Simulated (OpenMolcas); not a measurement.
V3+: moving the ligands

V3+ with 2 ligands (hydrogen cyanide (N-bound)) in linear coordination (D∞h) at 1.76 Å. Ligand basis ANO-RCC-VDZP.

* Program: OpenMolcas 26.06
* Method: SS-CASPT2, IPEA 0.25 Eh, imaginary shift 0.1 Eh (closed shells correlated: 3s 3p and the ligand valence shells)
* Basis: ANO-RCC-VDZP [5s4p2d1f]
* Scalar Hamiltonian: DKH2, point nucleus
* Active space: 2 electrons in 5 orbitals (3d)
* State averaging: 2S+1 = 3 even, 10 roots; 2S+1 = 1 even, 15 roots
* Spin-orbit coupling: state interaction with AMFI integrals over the reference wave functions

Runs around this geometry, states (labels by Λ). Energies in cm-1 above the lowest state or level, χT in cm3 K/mol.

```csv
R (Å),Ground state,First state of that spin,First gap with spin-orbit (degeneracies),χT at 300 K,First state of another spin
1.69,3Φ,3Σ 690,"300 (2, 2)",0.957,1Σ 7870
1.76,3Φ,3Σ 820,"300 (2, 2)",0.946,1Σ 8310
1.83,3Φ,3Σ 980,"300 (2, 2)",0.938,1Σ 8720
```

Roots that are degenerate in the reference are averaged as groups; the widest CASPT2 spread within a group is 57 cm-1 (the 2-fold group of multiplicity 1 near 9660 cm-1 above the lowest state of its run, R = 1.83). Shifts and gaps below about the spread of the groups concerned are not significant. Ligand-to-metal charge-transfer states are missing. With no ligand orbital active B as a rule stays too high, so bands that hang on it stand too high and its fall with covalency is understated. No π* orbital is active, which lowers the field, and the bond length is a model value, so 10Dq can be off either way by tens of per cent, and charge-transfer states below the high d-d states are missing. The least metal-like active orbital is 71 % on the metal (Löwdin) and no ligand orbital is active, so the numbers are rough (holds for R = 1.69). The least metal-like active orbital is 75 % on the metal (Löwdin) and no ligand orbital is active, so the numbers are rough (holds for R = 1.76). The least metal-like active orbital is 79 % on the metal (Löwdin) and no ligand orbital is active, so the numbers are rough (holds for R = 1.83). No measured value stands beside these numbers; the geometry was imposed, not optimised, and the real ion may take another.

Cost: 3 timed runs behind this (inputs of 7 atoms) took 15 to 18 s of wall time each, on one thread of Arm Neoverse V1 or Arm Neoverse V2. Launch command: `OMP_NUM_THREADS=1 MOLCAS_MEM=2457 MOLCAS_PROJECT=a pymolcas a.inp > a.log`. The hosts were shared, so the times are rough.
